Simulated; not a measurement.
Two members of one family (Oligo(phenylene vinylene), CF3 ends), computed with an electronic-structure code in the gas phase. Binding counts from free atoms in the multiplicity of their measured ground term, without zero-point energy. The structures are stationary points that may keep the symmetry of their start.

First: FC(F)(F)/C=C/c1ccc(/C=C/c2ccc(/C=C/c3ccc(C(F)(F)F)cc3)cc2)cc1 (singlet, charge 0, PBE-D4/def2-SVP geometry).

Cartesian coordinates in Å:
```
F -6.044 -9.739 -1.362
C -5.998 -8.797 -2.341
F -7.252 -8.314 -2.496
F -5.669 -9.448 -3.488
C -4.997 -7.735 -2.020
C -5.323 -6.428 -1.902
C -4.425 -5.316 -1.593
C -4.954 -4.007 -1.509
C -4.137 -2.915 -1.215
C -2.747 -3.072 -0.990
C -1.940 -1.898 -0.684
C -0.598 -1.871 -0.433
C 0.208 -0.699 -0.119
C -0.318 0.619 -0.040
C 0.491 1.706 0.269
C 1.882 1.546 0.518
C 2.772 2.652 0.851
C 2.428 3.961 1.011
C 3.321 5.066 1.350
C 4.724 4.917 1.506
C 5.531 6.005 1.836
C 4.964 7.281 2.020
C 5.833 8.441 2.436
F 5.317 9.628 2.038
F 5.968 8.501 3.787
F 7.083 8.343 1.921
C 3.578 7.454 1.863
C 2.774 6.360 1.532
C 2.408 0.234 0.434
C 1.594 -0.856 0.126
C -2.219 -4.389 -1.077
C -3.033 -5.478 -1.369
H -3.969 -8.110 -1.889
H -6.380 -6.157 -2.056
H -6.031 -3.854 -1.680
H -4.577 -1.906 -1.155
H -2.502 -0.949 -0.653
H -0.038 -2.820 -0.455
H -1.389 0.791 -0.225
H 0.040 2.708 0.316
H 3.828 2.363 0.989
H 1.370 4.249 0.888
H 5.191 3.932 1.361
H 6.618 5.874 1.945
H 3.135 8.451 1.994
H 1.689 6.502 1.408
H 3.482 0.077 0.619
H 2.034 -1.865 0.070
H -1.145 -4.559 -0.909
H -2.582 -6.480 -1.427
```

```tsv
level	HOMO (eV)	LUMO (eV)	gap (eV)	binding per atom (eV)
PBE-D4/def2-SVP	-5.19	-3.23	1.96	5.44
PBE0-D4/def2-SVP	-5.98	-2.65	3.33	5.30
```

Second: FC(F)(F)/C=C/c1ccc(/C=C/c2ccc(/C=C/c3ccc(/C=C/c4ccc(C(F)(F)F)cc4)cc3)cc2)cc1 (singlet, charge 0, PBE-D4/def2-SVP geometry).

Cartesian coordinates in Å:
```
F -5.496 1.221 -13.720
C -6.357 1.084 -12.676
F -7.135 2.193 -12.646
F -7.162 0.030 -12.973
C -5.619 0.854 -11.396
C -5.723 1.676 -10.327
C -5.048 1.540 -9.038
C -5.286 2.504 -8.030
C -4.666 2.414 -6.783
C -3.776 1.354 -6.475
C -3.157 1.306 -5.157
C -2.257 0.382 -4.711
C -1.641 0.324 -3.392
C -1.930 1.237 -2.346
C -1.311 1.127 -1.105
C -0.365 0.103 -0.827
C 0.245 0.039 0.494
C 1.168 -0.870 0.925
C 1.773 -0.943 2.248
C 2.723 -1.960 2.520
C 3.327 -2.076 3.772
C 3.017 -1.181 4.826
C 3.673 -1.348 6.117
C 3.499 -0.583 7.231
C 4.158 -0.758 8.524
C 5.084 -1.798 8.794
C 5.684 -1.922 10.047
C 5.379 -1.008 11.074
C 6.075 -1.109 12.408
F 6.395 -2.390 12.714
F 7.234 -0.399 12.421
F 5.307 -0.626 13.416
C 4.461 0.028 10.831
C 3.863 0.146 9.574
C 2.066 -0.160 4.554
C 1.464 -0.044 3.306
C -0.074 -0.809 -1.875
C -0.695 -0.699 -3.115
C -3.541 0.387 -7.490
C -4.158 0.477 -8.732
H -4.984 -0.046 -11.402
H -6.387 2.551 -10.425
H -5.972 3.339 -8.240
H -4.870 3.178 -6.017
H -3.465 2.117 -4.474
H -1.940 -0.419 -5.400
H -2.660 2.046 -2.508
H -1.558 1.849 -0.309
H -0.097 0.817 1.197
H 1.511 -1.648 0.221
H 2.984 -2.673 1.721
H 4.059 -2.878 3.951
H 4.379 -2.195 6.164
H 2.796 0.267 7.186
H 5.336 -2.528 8.010
H 6.394 -2.740 10.242
H 4.212 0.736 11.633
H 3.143 0.959 9.390
H 1.794 0.558 5.342
H 0.733 0.760 3.142
H 0.651 -1.620 -1.711
H -0.450 -1.423 -3.910
H -2.860 -0.455 -7.295
H -3.949 -0.294 -9.489
```

Question: Estimate the same table for the second.

Answer: 
| level | HOMO (eV) | LUMO (eV) | gap (eV) | binding per atom (eV) |
| --- | --- | --- | --- | --- |
| PBE-D4/def2-SVP | -4.99 | -3.26 | 1.73 | 5.47 |
| PBE0-D4/def2-SVP | -5.73 | -2.69 | 3.04 | 5.33 |

Run times: 13 timed runs behind this (inputs of 50 to 64 atoms) took 6 to 82 s of wall time each (median 11 s), on one NVIDIA H100 GPU, with 2 threads of AMD EPYC 7R13. Of these: PBE-D4/def2-SVP single point (5 runs), 6 to 11 s each; PBE0-D4/def2-SVP single point (5 runs), 6.5 to 20 s each; PBE-D4/def2-SVP relaxation (2 runs), 72 to 82 s each. Launch command: `dft run in.yaml --threads 2 --pin off --events-out ev --progress --plain --max-ram 32768MiB --backend cuda --devices 0, --max-vram 18GiB`. This isn't a like-for-like benchmark. The hosts and some GPUs were shared, and the program was a development build.
